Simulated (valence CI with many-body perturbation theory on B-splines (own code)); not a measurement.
# Level structure of Pa LXXVIII

Method: valence CI with perturbative core correlation (CI+MBPT): four valence electrons over a frozen Dirac-Fock core [Ne], a basis of 9 s, 9 p, 8 d, 6 f, 3 g, 1 h functions for each j, with the one-electron correlation potential Σ1 (screened to all orders), the two-electron term Σ2, the three-electron term Σ3, Breit, model QED; selected single and double excitations, second order for the rest, scaled by the run's own slope (own B-spline code, finite nucleus).

No measured spectrum was set against this ion. As an estimate, large intervals hold to a few tenths of a per cent, small ones and those within an open d or f shell to about a per cent.

Levels 1 to 45 of 45, with energies above the lowest level, (3s^2 3p1/2^2) J=0. "Leading %" is the weight of the configuration and term that name the level; weights of strongly mixed levels are sums over their largest components and can fall short, so below about 35 % the name and the second component can differ from the true leading terms, or belong to a minority configuration. In the jj column 3d3/2^4 stands for four electrons in 3d with j = 3/2. Lifetimes count E1, E2, E3, M1 and M2 decay at the calculated energies, and are blank where another channel may lead or the interval is too uncertain; long ones can be off by a factor of two.

```
No.  Configuration  Term  J  E (× 10³ cm⁻¹)  Leading %                    Leading jj  Lifetime      g
  1        3s2 3p2    3P  0            0.00         68          3s^2 3p1/2^2 (100 %)                 
  2        3s2 3p2    3P  1          7855.3        100      3s^2 3p1/2 3p3/2 (100 %)    182 ps  1.482
  3        3s2 3p2    1D  2          7947.1         66      3s^2 3p1/2 3p3/2 (100 %)   3.93 ns  1.147
  4         3s 3p3   3P°  2          9793.4         48       3s 3p1/2^2 3p3/2 (97 %)   18.9 ps  1.488
  5         3s 3p3   1P°  1           10046         23       3s 3p1/2^2 3p3/2 (75 %)    286 fs  1.040
  6      3s2 3p 3d   3F°  2           10163         74       3s^2 3p1/2 3d3/2 (98 %)   51.8 ps  0.749
  7      3s2 3p 3d   3D°  1           10680         38       3s^2 3p1/2 3d3/2 (75 %)   31.8 fs  0.897
  8      3s2 3p 3d   3P°  2           12079         47       3s^2 3p1/2 3d5/2 (99 %)   1.04 ps  1.272
  9      3s2 3p 3d   3F°  3           12102         48      3s^2 3p1/2 3d5/2 (100 %)   1.38 ps  1.092
 10      3s 3p2 3d    3D  1           12150         47      3s 3p1/2^2 3d3/2 (100 %)   9.86 ps  0.458
 11      3s 3p2 3d    3D  2           12231         30       3s 3p1/2^2 3d3/2 (99 %)   10.1 ps  1.098
 12      3s 3p2 3d    3D  3           14018         38      3s 3p1/2^2 3d5/2 (100 %)   1.30 ps  1.324
 13      3s 3p2 3d    3D  2           14168         26       3s 3p1/2^2 3d5/2 (99 %)   1.22 ps  1.031
 14        3s2 3p2    3P  2           15885         65           3s^2 3p3/2^2 (99 %)   38.9 ps  1.308
 15        3s2 3p2    1S  0           16097         67           3s^2 3p3/2^2 (99 %)   50.9 ps       
 16         3s 3p3   3D°  2           17527         49       3s 3p1/2 3p3/2^2 (95 %)    311 fs  1.517
 17         3s 3p3   3D°  3           17734         95       3s 3p1/2 3p3/2^2 (95 %)    441 fs  1.302
 18         3s 3p3   3P°  0           17829         81       3s 3p1/2 3p3/2^2 (81 %)    274 fs       
 19         3s 3p3   1D°  2           17968         49       3s 3p1/2 3p3/2^2 (63 %)    137 fs  1.092
 20         3s 3p3   3P°  1           17994         27       3s 3p1/2 3p3/2^2 (74 %)    173 fs  1.247
 21         3s 3p3   3P°  1           18134         32       3s 3p1/2 3p3/2^2 (98 %)   47.2 fs  1.319
 22      3s2 3p 3d   3F°  3           18414         48       3s^2 3p3/2 3d3/2 (95 %)   73.1 fs  1.063
 23      3s2 3p 3d   3P°  1           18510         40       3s^2 3p3/2 3d3/2 (74 %)   36.0 fs  1.119
 24      3s2 3p 3d   3P°  0           18515         81       3s^2 3p3/2 3d3/2 (81 %)   45.7 fs       
 25      3s2 3p 3d   3D°  2           18522         33       3s^2 3p3/2 3d3/2 (60 %)   29.0 fs  1.049
 26      3s 3p2 3d    5F  2           19708         33   3s 3p1/2 3p3/2 3d3/2 (84 %)   1.13 ps  1.107
 27      3s 3p2 3d    5D  0           19762         77   3s 3p1/2 3p3/2 3d3/2 (96 %)   4.97 ps       
 28      3s 3p2 3d    5D  1           19786         48  3s 3p1/2 3p3/2 3d3/2 (100 %)   2.42 ps  1.097
 29      3s 3p2 3d    5F  3           19847         41   3s 3p1/2 3p3/2 3d3/2 (99 %)   2.16 ps  1.108
 30      3s2 3p 3d   3F°  4           19867         99       3s^2 3p3/2 3d5/2 (99 %)    102 ps  1.230
 31      3s2 3p 3d   1D°  2           19980         44       3s^2 3p3/2 3d5/2 (98 %)   1.53 ps  1.206
 32            3p4    3P  2           19984         35        3p1/2^2 3p3/2^2 (53 %)    160 fs  1.230
 33      3s 3p2 3d    3G  4           20032         33   3s 3p1/2 3p3/2 3d3/2 (98 %)   11.9 ps  1.129
 34            3p4    1S  0           20146         42        3p1/2^2 3p3/2^2 (64 %)    135 fs       
 35      3s 3p2 3d    3F  2           20167         52   3s 3p1/2 3p3/2 3d3/2 (85 %)    133 fs  0.904
 36      3s2 3p 3d   3D°  3           20187         66       3s^2 3p3/2 3d5/2 (98 %)    616 fs  1.205
 37      3s 3p2 3d    3D  3           20259         31   3s 3p1/2 3p3/2 3d3/2 (98 %)   66.5 fs  1.181
 38      3s2 3p 3d   1P°  1           20305         61       3s^2 3p3/2 3d5/2 (98 %)    835 fs  1.068
 39      3s 3p2 3d    3P  1           20308         28   3s 3p1/2 3p3/2 3d3/2 (99 %)   62.7 fs  1.558
 40      3s 3p2 3d    3G  3           20341         37   3s 3p1/2 3p3/2 3d3/2 (99 %)   59.8 fs  0.988
 41      3s 3p2 3d    3D  1           20355         47   3s 3p1/2 3p3/2 3d3/2 (99 %)   53.2 fs  0.855
 42      3s 3p2 3d    3D  2           20366         21   3s 3p1/2 3p3/2 3d3/2 (82 %)   40.6 fs  1.298
 43      3s 3p2 3d    3F  2           20623         21   3s 3p1/2 3p3/2 3d3/2 (61 %)   32.4 fs  0.967
 44      3s 3p2 3d    3D  1           20652         39   3s 3p1/2 3p3/2 3d3/2 (98 %)   29.7 fs  0.985
 45      3s 3p2 3d    3P  0           20689         36   3s 3p1/2 3p3/2 3d3/2 (40 %)   38.1 fs
```

The ionisation energy to 3s2 3p 2P°_1/2 of the next ion comes out as 11099 eV (NIST: 11100 ± 120 eV (theoretical)). All 45 levels together are meant to be complete up to 20779 × 10³ cm⁻¹.

Cost: the run behind this took 30 s on one thread of Arm Neoverse V1. The host was shared, so the time is rough.
